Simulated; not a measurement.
The numbers below are computed, except where a source is named.
Species: neutral nobelium. Configuration: [Hg] 5f14 6p5 7s2 7p1 (not the ground configuration). Level of theory: Dirac Kohn-Sham, BLYP, spin-unpolarised, spherical densities, point nucleus; open shells fill j = l - 1/2 first (a radial shooting solver on a logarithmic mesh with Libxc functionals).

Radial electron density D(r) = 4 pi r^2 rho(r):

r (bohr),D(r) (e/bohr)
0.0008151,33.56
0.0009642,40.71
0.001141,49.10
0.001349,58.83
0.001596,69.94
0.001888,82.38
0.002233,95.97
0.002642,110.4
0.003125,125.0
0.003697,139.2
0.004373,151.8
0.005173,161.8
0.00612,168.0
0.007298,169.7
0.008633,166.6
0.01021,159.9
0.01208,152.0
0.01429,146.4
0.0169,146.6
0.02,155.0
0.02365,170.6
0.02798,188.5
0.0331,200.8
0.03916,200.6
0.04632,187.8
0.05479,171.5
0.06481,165.5
0.07667,176.8
0.0907,195.6
0.1073,200.3
0.1269,179.3
0.1501,147.2
0.1776,132.5
0.2101,142.6
0.2485,152.1
0.294,134.6
0.3478,96.56
0.4114,65.68
0.4866,55.48
0.5757,55.06
0.681,50.58
0.8056,40.53
0.9529,29.94
1.127,21.37
1.333,14.53
1.59,8.824
1.881,5.010
2.225,2.809
2.632,1.762
3.114,1.271
3.683,0.9380
4.357,0.6320
5.154,0.3695
6.097,0.1849
7.212,0.07887
8.532,0.02845
10.09,0.008524
11.94,0.002045
14.12,0.0003730

D(r) has 5 maxima, at r = 0.00707, 0.0359, 0.102, 0.247, 0.553 bohr, and minima at 0.0155, 0.0633, 0.178, 0.519 bohr, inside which lie 2.14, 10.74, 30.25, 64.49 electrons.

The run behind this needed 0.36 s of wall time on one thread (processor not recorded).
